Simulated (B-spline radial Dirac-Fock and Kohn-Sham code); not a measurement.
## Relativistic shifts of the levels of Fr⁷⁺

System: the Fr⁷⁺ ion in the configuration 1s2 2s2 2p6 3s2 3p6 3d10 4s2 4p6 4d10 4f14 5s2 5p6 5d10 6s2.

Both columns are ΔSCF binding energies of the configuration average from a B-spline atomic structure program: non-relativistic Hartree-Fock with a point nucleus, and Dirac-Fock with a finite nucleus and the Coulomb interaction alone, averaged over the two j levels with weights 2j+1.

```csv
shell,Hartree-Fock (eV),Dirac-Fock (eV),shift (eV),shift (%)
1s,90046.6,101825.1,+11778.53,+13.08
2s,15602.0,18815.8,+3213.79,+20.60
2p,15039.8,16136.9,+1097.09,+7.29
3s,3948.2,4765.4,+817.19,+20.70
3p,3677.3,3988.3,+310.99,+8.46
3d,3177.0,3149.6,-27.35,-0.86
4s,1039.2,1253.9,+214.68,+20.66
4p,916.0,992.7,+76.72,+8.38
4d,689.0,678.3,-10.74,-1.56
4f,375.7,347.2,-28.48,-7.58
5s,282.6,329.2,+46.61,+16.49
5p,235.1,248.4,+13.30,+5.66
5d,152.8,148.1,-4.70,-3.08
6s,95.48,105.9,+10.44,+10.93
```

Relativity binds 1s, 2s, 2p, 3s, 3p, 4s, 4p, 5s, 5p, 6s more strongly, among those listed most of all 3s in relative terms, and 3d, 4d, 4f, 5d more weakly, because the contracted s and p shells screen the nucleus better.

Values without a named source are computed, but for edge energies of neutral atoms, which are taken from tables.
